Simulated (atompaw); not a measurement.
# How hard is this platinum (Pt) PAW (atompaw) potential?

```
Element                 : Pt (Z = 78)
Generator               : atompaw 4.2.0.5
Type                    : PAW
Functional              : PBE
Relativity              : scalar-relativistic
Frozen core             : [Xe] 4f14
Valence charge          : 10
Reference configuration : 5d10 6s0 6p0
Partial waves           : 6s (bound, empty): rc 3.00 bohr; 6s channel at 1.05 Ry: rc 3.00 bohr; 6p (bound, empty): rc 3.00 bohr; 6p channel at 4.05 Ry: rc 3.00 bohr; 5d (bound): rc 3.00 bohr; 5d channel at 0.65 Ry: rc 3.00 bohr
Local potential         : bessel scheme, radius 2.10 bohr
Core correction         : smooth core density matched at 2.75 bohr
Augmentation charge     : besselshape compensation charge, radius 3.00 bohr; PAW radius 3.00 bohr; waves and projectors: custom polynom2 7 10 vanderbiltortho
```

The pseudo-atom Hamiltonian at the reference potential is diagonalised in spherical Bessel functions j_l(qr) that vanish at 20 bohr, with q² up to the cutoff. All-electron valence levels (Ry): 6s -0.3594, 6p -0.0408, 5d -0.3279.

How do the lowest levels (Ry) of each channel move with the cutoff, and are there ghosts?

```json
{"cutoff (Ry)": "8", "s #1": "-0.3586", "s #2": "0.0134", "p #1": "-0.0406", "p #2": "0.0613", "d #1": "-0.3114", "d #2": "0.0679", "f #1": "0.1137", "f #2": "0.2423", "Σ f·Δε (mRy)": "164.9"}
{"cutoff (Ry)": "10", "s #1": "-0.3589", "s #2": "0.0133", "p #1": "-0.0406", "p #2": "0.0613", "d #1": "-0.3203", "d #2": "0.0679", "f #1": "0.1137", "f #2": "0.2423", "Σ f·Δε (mRy)": "76.4"}
{"cutoff (Ry)": "15", "s #1": "-0.3593", "s #2": "0.0133", "p #1": "-0.0406", "p #2": "0.0613", "d #1": "-0.3253", "d #2": "0.0679", "f #1": "0.1137", "f #2": "0.2423", "Σ f·Δε (mRy)": "26.4"}
{"cutoff (Ry)": "18", "s #1": "-0.3593", "s #2": "0.0133", "p #1": "-0.0406", "p #2": "0.0613", "d #1": "-0.3260", "d #2": "0.0678", "f #1": "0.1137", "f #2": "0.2423", "Σ f·Δε (mRy)": "18.7"}
{"cutoff (Ry)": "21", "s #1": "-0.3594", "s #2": "0.0133", "p #1": "-0.0406", "p #2": "0.0613", "d #1": "-0.3270", "d #2": "0.0678", "f #1": "0.1137", "f #2": "0.2423", "Σ f·Δε (mRy)": "9.1"}
{"cutoff (Ry)": "30", "s #1": "-0.3594", "s #2": "0.0133", "p #1": "-0.0406", "p #2": "0.0613", "d #1": "-0.3274", "d #2": "0.0678", "f #1": "0.1137", "f #2": "0.2423", "Σ f·Δε (mRy)": "5.1"}
{"cutoff (Ry)": "35", "s #1": "-0.3594", "s #2": "0.0133", "p #1": "-0.0406", "p #2": "0.0613", "d #1": "-0.3277", "d #2": "0.0678", "f #1": "0.1137", "f #2": "0.2423", "Σ f·Δε (mRy)": "2.1"}
{"cutoff (Ry)": "40", "s #1": "-0.3594", "s #2": "0.0133", "p #1": "-0.0406", "p #2": "0.0613", "d #1": "-0.3277", "d #2": "0.0678", "f #1": "0.1137", "f #2": "0.2423", "Σ f·Δε (mRy)": "1.7"}
{"cutoff (Ry)": "45", "s #1": "-0.3594", "s #2": "0.0133", "p #1": "-0.0406", "p #2": "0.0613", "d #1": "-0.3278", "d #2": "0.0678", "f #1": "0.1137", "f #2": "0.2423", "Σ f·Δε (mRy)": "1.3"}
{"cutoff (Ry)": "55", "s #1": "-0.3594", "s #2": "0.0133", "p #1": "-0.0406", "p #2": "0.0613", "d #1": "-0.3278", "d #2": "0.0678", "f #1": "0.1137", "f #2": "0.2423", "Σ f·Δε (mRy)": "0.6"}
{"cutoff (Ry)": "60", "s #1": "-0.3594", "s #2": "0.0133", "p #1": "-0.0406", "p #2": "0.0613", "d #1": "-0.3279", "d #2": "0.0678", "f #1": "0.1137", "f #2": "0.2423", "Σ f·Δε (mRy)": "0.5"}
{"cutoff (Ry)": "400", "s #1": "-0.3594", "s #2": "0.0133", "p #1": "-0.0406", "p #2": "0.0613", "d #1": "-0.3279", "d #2": "0.0678", "f #1": "0.1137", "f #2": "0.2423", "Σ f·Δε (mRy)": "0.0"}
```

Result: no extra level below or beside the all-electron valence levels (s, p, d, f tested); 10 mRy is reached at 21 Ry and 1 mRy at 50 Ry.

The atompaw run behind this needed 13 s (wall time) on one thread (processor not recorded).
